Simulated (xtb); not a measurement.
Here is a job for xtb.
```
$ xtb mol.xyz --gfn 1 --chrg -1 --uhf 4 --json

# file mol.xyz
12

C      1.49656741     0.65737839     0.26214339
C      0.61023870    -0.58556102    -0.14877803
N     -0.64451027    -0.33232334    -0.69933552
C     -1.56765804     0.11016629     0.25612511
H      2.47787477     0.33959741     0.62663103
H      1.62968732     1.30947445    -0.59978361
H      0.99771043     1.22067626     1.04843187
H      1.20936784    -1.15145308    -0.88689697
H      0.58127136    -1.22689797     0.80281889
H     -1.41794612     1.16460312     0.67191495
H     -1.62321626    -0.53509755     1.19684204
H     -2.57806597     0.11345894    -0.18155247
```

The input forces a quintet (four unpaired electrons) on the N-methylethylamide anion, whose ground state is a closed-shell singlet. This is a highly excited state with electrons in unbound levels (positive orbital energies), so its energy and charges don't describe the normal anion.

What does this run give for the total energy and the Mulliken partial charges in atom order?


```
Quantity                                                                                                                                       Result
-----------------------------  ----------------------------------------------------------------------------------------------------------------------
total energy                                                                                                                            -13.475409 Ha
partial charges in atom order  C1 0.01, C2 0.17, N3 -0.19, C4 0.15, H5 -0.15, H6 -0.14, H7 -0.13, H8 -0.14, H9 -0.10, H10 -0.14, H11 -0.15, H12 -0.19
```
